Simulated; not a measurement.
Results of a calculation; reference values are marked as such.
P4+, configuration [Ne] 3s1.

Code: a radial shooting solver on a logarithmic mesh with Libxc functionals. Model: non-relativistic Kohn-Sham, LDA (Slater exchange, Perdew-Wang correlation), spin-polarised, spherical densities, point nucleus; open shells are filled with parallel spins first.

Energy parts (Ry):
part                       energy
total                  -671.76835
kinetic                 670.45666
electron-nucleus      -1555.88525
Hartree                 254.49299
exchange-correlation    -40.83275

Orbitals (lengths in bohr, moments of r in powers of bohr; <r^-3> diverges for s and p1/2; r(90%) holds 90 % of the orbital's charge):
orbital  occ.  eigenvalue (Ry)  <r^-3>    <r^2>  r(90%)     <r>
1s up       1        -156.4296       -  0.01462   0.186  0.1043
1s down     1        -156.4090       -  0.01462   0.186  0.1043
2s up       1        -16.78571       -   0.3237   0.819  0.5213
2s down     1        -16.75884       -   0.3225   0.817  0.5206
2p up       3        -13.29569   63.52   0.2918   0.806  0.4826
2p down     3        -13.26842   63.66   0.2900   0.804  0.4815
3s up       1         -4.37356       -    2.890    2.34   1.594
3s down     0         -4.16368       -    2.933    2.37   1.603

The highest occupied level is 3s up at -59.505 eV. Virial ratio -V/T = 2.00196. Spin moment in Bohr magnetons: 1. The spin density at the nucleus is 10.28 e/bohr^3 (1s 0.12, 2s -0.10, 3s 10.25), a Fermi contact field of 539 T.

The calculation behind this needed 0.08 s of wall time on one thread (processor not recorded).
